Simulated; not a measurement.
Values are calculated unless marked as measured or tabulated.
Kinetic energies: the exact non-interacting value of the Kohn-Sham orbitals and orbital-free approximations, as 100 (|E| - |E exact|)/|E exact|, negative where the magnitude is too small. Species: Cn [Rn] 5f14 6d10 7s2; Gd3+ [Xe] 4f7; H 1s1; Rf3+ [Rn] 5f14 7s1. Level of theory: non-relativistic Kohn-Sham, PBE, spin-polarised, spherical densities, point nucleus (a radial shooting solver on a logarithmic mesh with Libxc functionals). Every spin shell is full or empty, so the densities are truly spherical. Functionals are evaluated on that one density, not self-consistently.

functional,Cn,Gd3+,H,Rf3+
exact (hartree),40936.4,10819.0,0.494812,34334.0
Thomas-Fermi,-4.13,-4.99,-8.99,-4.23
von Weizsacker,-68.40,-61.70,0.00,-67.60
TF + vW/9,-0.62,-0.73,+2.12,-0.63
TF + vW/5,+2.19,+2.67,+11.01,+2.25
Thakkar,-0.86,-0.73,+1.92,-0.84
Pearson,-0.74,-0.92,-2.89,-0.75
LKT,+14.03,+17.38,+61.68,+14.43
PG1,+10.90,+13.58,+54.24,+11.22
Ernzerhof,-0.45,-0.49,+5.74,-0.45

Cost: 4 timed runs behind this took 0.05 to 0.34 s of wall time each, on one thread (processor not recorded).
